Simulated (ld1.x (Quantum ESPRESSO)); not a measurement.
**Before and after: TM potential for polonium**

| Quantity | Value |
| --- | --- |
| Element | Po (Z = 84) |
| Generator | ld1.x (Quantum ESPRESSO) 7.5 |
| Type | norm-conserving Troullier–Martins (Kleinman–Bylander form) |
| Functional | PBE |
| Relativity | scalar-relativistic |
| Frozen core | [Xe] 4f14 |
| Valence charge | 16 |
| Reference configuration | 5d10 6s1 6p5 |
| Partial waves | 6s (bound): rc 1.45 bohr; 6p (bound): rc 2.15 bohr; 5d (bound): rc 1.80 bohr |
| Local potential | all-electron potential smoothed inside 1.35 bohr (lloc = -2) |
| Core correction | Bessel-smoothed model core, default radius (core density twice the valence density) |

Change: wave 5d (bound): rc 1.80 bohr becomes 5d (bound): rc 2.24 bohr.

Cutoffs: the cutoffs (Ry, on a coarse ladder) from which the occupation-weighted sum of valence levels, in a spherical-Bessel basis at the reference potential, stays within 10 and 1 mRy of its value at 400 Ry; they do not see the model core or the augmentation charge, which bear on the density cutoff. Errors are all-electron minus pseudo energies relative to the spin-unpolarised reference configuration.

**Question.** How do hardness, ghosts and transferability respond?

**Answer.** The potential gets neither clearly harder nor softer (60 Ry and 120 Ry → 55 Ry and 120 Ry); both files keep a bound ghost (s); of the 7 tests that both files solve, the error grows in 2 and shrinks in 0 by more than 15 % and 0.3 meV (median size 13.3 → 14.4 meV).

| quantity | base | changed |
| --- | --- | --- |
| cutoff, loose | 60 Ry | 55 Ry |
| cutoff, tight | 120 Ry | 120 Ry |
| loose cutoff by channel (10 mRy a level) | s 40 Ry, p 10 Ry, d 50 Ry | s 40 Ry, p 10 Ry, d 45 Ry |
| bound ghosts | s | s |
| error for 5d10 6s2 6p4, meV [ΔE -11.46 eV] | -1.1 | -2.1 |
| error for 5d10 6s2 6p3, meV [ΔE -2.25 eV] | -22 | -23 |
| error for 5d10 6s2 6p2, meV [ΔE 14.75 eV] | -22 | -24 |
| error for 5d10 6s2 6p3.5, meV [ΔE -7.77 eV] | -13 | -14 |
| error for 5d9 6s2 6p5, meV [ΔE 17.90 eV] | +78 | +122 |
| error for 5d10 6s2 6p1, meV [ΔE 40.26 eV] | -8.4 | -9.4 |
| error for 5d10 6s0 6p6, meV [ΔE 11.78 eV] | +7.2 | +6.4 |

 A true bound ghost makes a file unfit for plane-wave use even where its test errors are small: the radial tests pick states by their node count and pass the ghost by.

Two timed runs behind this took 2.2 s of wall time each, on one thread (processor not recorded).
